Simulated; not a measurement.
Reaction (cleavage of the Si–Si bond): `CO[SiH2][SiH2]O` + `PS` → `O[SiH2]PS` + `CO[SiH3]`

Calculated with an electronic-structure code (gas phase, PBE0-D4/def2-TZVP geometries, no zero-point term in ΔE). CCSD(T)/CBS is the MP2 limit (def2-TZVPP, def2-QZVPP) plus CCSD(T) − MP2 in def2-TZVPP, frozen cores. This one scheme is used for every species. DFT in def2-TZVPP. Each species was taken in one conformer, which may not be the lowest.

`CO[SiH2][SiH2]O`:

Z-matrix (Å, degrees):
```
C
O 1 1.409
H 1 1.096 2 111.4
H 1 1.091 2 108.3 3 119.3
H 1 1.096 2 111.4 3 -121.3
Si 2 1.648 1 122.6 3 62.6
Si 6 2.349 2 106.9 1 178.6
H 6 1.495 2 110.4 1 56.1
H 6 1.498 2 110.5 1 -60.8
O 7 1.656 6 111.0 2 172.2
H 7 1.484 6 111.3 2 -70.7
H 7 1.492 6 109.0 2 49.2
H 10 0.958 7 117.4 6 -62.3
```

`PS`:

Z-matrix (Å, degrees):
```
P
S 1 2.116
H 1 1.419 2 97.5
H 1 1.419 2 97.4 3 -94.1
H 2 1.342 1 94.4 3 -132.7
```

`O[SiH2]PS`:

Z-matrix (Å, degrees):
```
Si
P 1 2.257
O 1 1.645 2 113.9
H 1 1.483 2 109.4 3 -118.7
H 1 1.488 2 104.9 3 122.2
S 2 2.132 1 94.8 3 -39.9
H 2 1.420 1 95.9 3 57.1
H 3 0.960 1 116.0 2 59.1
H 6 1.342 2 95.5 1 -127.5
```

`CO[SiH3]`:

Z-matrix (Å, degrees):
```
C
O 1 1.408
H 1 1.091 2 108.3
H 1 1.096 2 111.5 3 119.2
H 1 1.096 2 111.5 3 -119.2
Si 2 1.642 1 122.4 3 -179.7
H 6 1.481 2 106.5 1 179.8
H 6 1.490 2 110.9 1 59.7
H 6 1.490 2 110.9 1 -60.1
```

| level | ΔE (kJ/mol) |
| --- | --- |
| PBE | -32.6 |
| r2SCAN | -39.5 |
| MP2/def2-TZVPP | -46.3 |
| HF/CBS(def2) | -33.9 |

What does CCSD(T)/CBS give? (An estimate is asked.)

The program gave: -40.5 kJ/mol. The listed levels differ from it by 7.9, 1.0, -5.8, 6.6 kJ/mol.

Largest T1 diagnostic among the species: 0.013.

In def2-TZVPP, CCSD(T) changes the Hartree–Fock value by −4.5 kJ/mol (the triples alone add −2.1 kJ/mol) and MP2 changes it by −12.3 kJ/mol. The D4 term adds −5.3 kJ/mol with B3LYP and −2.6 kJ/mol with PBE0; it sums over pairs of atoms, weighted by their polarisabilities, and B3LYP, whose exchange is more repulsive, gets the larger term.

B3LYP here is the variant with VWN-RPA as its local correlation; programs differ in this.

CCSD(T)/CBS has its own doubt, a few kJ/mol and more with outer-core shells, so smaller differences from it don't rank the levels.

Wall-clock times of runs on species here (5 to 13 atoms): PBE0-D4/def2-TZVPP single point (4 runs), 1.1 to 3.6 s each on 2 threads, plus one NVIDIA H100 GPU for one of the runs; PBE0-D4/def2-TZVP relaxation (4 runs), 6 to 41 s each on 2 threads, plus one NVIDIA H100 GPU for one of the runs; CCSD(T)/def2-TZVPP single point (4 runs), 4.2 to 65 s each on 2 threads, plus one NVIDIA H100 GPU for one of the runs; PBE0-D4/def2-TZVP vibrational analysis (3 runs), 20 s to 2.3 min each on 2 threads. They ran on various AMD EPYC, Arm Neoverse and Intel Xeon processors (where recorded). Some hosts and some GPUs were shared, so the times are rough. The program was a development build.
